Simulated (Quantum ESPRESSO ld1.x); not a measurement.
Values are calculated unless marked as measured or tabulated.
All-electron atom: neutral gold in [Xe] 4f14 5d10 6s1. Code: ld1.x of Quantum ESPRESSO 7.5. Model: Dirac Kohn-Sham, LDA (Slater exchange, VWN5 correlation), spin-unpolarised, spherical densities, point nucleus.

Unscreened Slater integrals over Kohn-Sham orbitals (eV). Large and small components are both included.

integral           value
F0(6s1/2,6s1/2)   8.6801
F0(6s1/2,5d5/2)   10.344
G2(6s1/2,5d5/2)   2.6577
F0(6s1/2,5d3/2)   10.456
G2(6s1/2,5d3/2)   2.4124
F0(6s1/2,5p3/2)   10.981
G1(6s1/2,5p3/2)  0.76851
F0(6s1/2,5p1/2)   11.074
G1(6s1/2,5p1/2)  0.57278
F0(5d5/2,5d5/2)   15.007
F2(5d5/2,5d5/2)   7.5191
F4(5d5/2,5d5/2)   4.8989
F0(5d5/2,5d3/2)   15.389
F2(5d5/2,5d3/2)   7.7267
G2(5d5/2,5d3/2)   7.7141
G4(5d5/2,5d3/2)   5.0360
F0(5d5/2,5p3/2)   17.634
F2(5d5/2,5p3/2)   8.4333
G1(5d5/2,5p3/2)   10.081
G3(5d5/2,5p3/2)   6.1902
F0(5d5/2,5p1/2)   18.105
G3(5d5/2,5p1/2)   5.5983
F0(5d3/2,5d3/2)   15.800
F2(5d3/2,5d3/2)   7.9701
F0(5d3/2,5p3/2)   18.245
F2(5d3/2,5p3/2)   8.9273
G1(5d3/2,5p3/2)   10.894
G3(5d3/2,5p3/2)   6.6955
F0(5d3/2,5p1/2)   18.772
G1(5d3/2,5p1/2)   9.9845
F0(5p3/2,5p3/2)   22.204
F2(5p3/2,5p3/2)   11.917
F0(5p3/2,5p1/2)   23.212
G2(5p3/2,5p1/2)   12.120
F0(5p1/2,5p1/2)   24.422

The run behind this took 0.95 s on one thread (processor not recorded).
